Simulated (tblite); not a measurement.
C₆H₄B₂Cl₂F₂.
Bonds: F1–B2, B2–F3, B2–C4, C4–C5 (aromatic), C5–C6 (aromatic), C6–C7 (aromatic), C7–C8 (aromatic), C8–C9 (aromatic), C9–B10, B10–Cl11, B10–Cl12, C4–C9 (aromatic). Hydrogens: H13 on C5; H14 on C6; H15 on C7; H16 on C8.

Computed with GFN2-xTB (tblite), gas phase: L-BFGS steps from a force-field or distance-geometry start until the largest atomic force falls under 0.01 eV/Å.

The end geometry, which sets the zero of energy:
```
atom  x, y, z in Å
F1     -2.6923    1.4842    0.7960
B2     -2.0268    0.9724   -0.2440
F3     -2.4616    1.4250   -1.4238
C4     -0.5005    0.5399   -0.0726
C5      0.5035    1.4957    0.0132
C6      1.8294    1.1229    0.1676
C7      2.1749   -0.2181    0.2385
C8      1.1923   -1.1839    0.1549
C9     -0.1526   -0.8265   -0.0005
B10    -1.3128   -1.8394   -0.0947
Cl11   -2.8935   -1.1175   -0.2760
Cl12   -1.1645   -3.5329   -0.0322
H13     0.2426    2.5420   -0.0417
H14     2.5941    1.8825    0.2343
H15     3.2083   -0.5065    0.3591
H16     1.4519   -2.2309    0.2104
```

**Question.** These geometries come from the run, each turned onto the end geometry. Order them by energy, lowest first.
A.
```
atom  x, y, z in Å
F1     -2.6681    1.4202    0.8628
B2     -2.0300    0.9802   -0.2270
F3     -2.5171    1.4860   -1.3624
C4     -0.4989    0.5483   -0.0981
C5      0.5131    1.4976   -0.0306
C6      1.8346    1.1172    0.1428
C7      2.1702   -0.2223    0.2627
C8      1.1794   -1.1807    0.1997
C9     -0.1594   -0.8173    0.0135
B10    -1.3095   -1.8373   -0.1142
Cl11   -2.8903   -1.1338   -0.3502
Cl12   -1.1251   -3.5260   -0.0810
H13     0.2629    2.5449   -0.1090
H14     2.6039    1.8724    0.1904
H15     3.2018   -0.5126    0.3950
H16     1.4248   -2.2279    0.2942
```
B.
```
atom  x, y, z in Å
F1     -2.6902    1.0971    0.9991
B2     -2.0163    0.9813   -0.1532
F3     -2.4929    1.7630   -1.1197
C4     -0.4919    0.5399   -0.1043
C5      0.5162    1.4930   -0.1131
C6      1.8370    1.1278    0.0846
C7      2.1612   -0.2054    0.2876
C8      1.1770   -1.1755    0.2610
C9     -0.1591   -0.8248    0.0383
B10    -1.3145   -1.8360   -0.1640
Cl11   -2.7871   -1.1134   -0.7641
Cl12   -1.2181   -3.5169    0.0965
H13     0.2494    2.5220   -0.2881
H14     2.6098    1.8815    0.0889
H15     3.1859   -0.5045    0.4419
H16     1.4260   -2.2201    0.3971
```
C.
```
atom  x, y, z in Å
F1     -2.6655    1.3539    0.8986
B2     -2.0301    0.9778   -0.2149
F3     -2.5314    1.5204   -1.3262
C4     -0.4973    0.5521   -0.1021
C5      0.5177    1.4992   -0.0428
C6      1.8426    1.1235    0.1254
C7      2.1740   -0.2168    0.2644
C8      1.1799   -1.1739    0.2077
C9     -0.1575   -0.8138    0.0035
B10    -1.3094   -1.8327   -0.1333
Cl11   -2.8823   -1.1375   -0.4139
Cl12   -1.1537   -3.5264   -0.0630
H13     0.2666    2.5443   -0.1332
H14     2.6191    1.8752    0.1625
H15     3.2011   -0.5159    0.4232
H16     1.4186   -2.2205    0.3327
```
D.
```
atom  x, y, z in Å
F1     -2.8568    0.8216    0.7895
B2     -1.9677    1.0144   -0.1747
F3     -2.4115    1.7529   -1.1767
C4     -0.4778    0.5452   -0.0700
C5      0.5280    1.4947    0.0913
C6      1.8581    1.1234    0.1831
C7      2.2026   -0.2173    0.1307
C8      1.2106   -1.1753   -0.0063
C9     -0.1345   -0.8203   -0.1216
B10    -1.3529   -1.8130   -0.1480
Cl11   -2.6327   -1.5262   -1.2559
Cl12   -1.5907   -2.8775    1.1536
H13     0.2663    2.5410    0.1444
H14     2.6335    1.8711    0.2908
H15     3.2441   -0.5024    0.2003
H16     1.4737   -2.2234   -0.0420
```
E.
```
atom  x, y, z in Å
F1     -2.7942    0.9968    0.9162
B2     -1.9918    1.0786   -0.1371
F3     -2.4220    1.9169   -1.0648
C4     -0.5017    0.5588   -0.0806
C5      0.5219    1.5013   -0.0739
C6      1.8425    1.1191    0.0692
C7      2.1546   -0.2185    0.2355
C8      1.1553   -1.1753    0.2341
C9     -0.1848   -0.8121    0.0510
B10    -1.3301   -1.8560   -0.1321
Cl11   -2.7525   -1.2975   -0.9623
Cl12   -1.1997   -3.4914    0.3291
H13     0.2873    2.5479   -0.1794
H14     2.6241    1.8634    0.0522
H15     3.1855   -0.5011    0.3681
H16     1.3980   -2.2219    0.3633
```

**Answer.** A (0.006 eV), C (0.010 eV), B (0.044 eV), E (0.081 eV), D (0.269 eV).

In the order of the answer:

```json
{"step": "79", "E above end (eV)": "0.006", "largest force (eV/Å)": "0.07", "rms force component (eV/Å)": "0.021", "rms distance from end (Å)": "0.058", "rms bond change (Å)": "0.001", "bond most changed (Å)": "B10–Cl12 -0.002"}
{"step": "74", "E above end (eV)": "0.010", "largest force (eV/Å)": "0.08", "rms force component (eV/Å)": "0.032", "rms distance from end (Å)": "0.087", "rms bond change (Å)": "0.002", "bond most changed (Å)": "B10–Cl11 -0.005"}
{"step": "54", "E above end (eV)": "0.044", "largest force (eV/Å)": "0.14", "rms force component (eV/Å)": "0.055", "rms distance from end (Å)": "0.230", "rms bond change (Å)": "0.003", "bond most changed (Å)": "B2–C4 -0.008"}
{"step": "45", "E above end (eV)": "0.081", "largest force (eV/Å)": "0.19", "rms force component (eV/Å)": "0.054", "rms distance from end (Å)": "0.299", "rms bond change (Å)": "0.008", "bond most changed (Å)": "C9–B10 +0.017"}
{"step": "5", "E above end (eV)": "0.269", "largest force (eV/Å)": "0.40", "rms force component (eV/Å)": "0.121", "rms distance from end (Å)": "0.504", "rms bond change (Å)": "0.014", "bond most changed (Å)": "B10–Cl11 -0.030"}
```

The cost below is that of the whole relaxation. Time: 1.9 s wall. Hardware: an Arm Neoverse N1 with one thread, shared host.
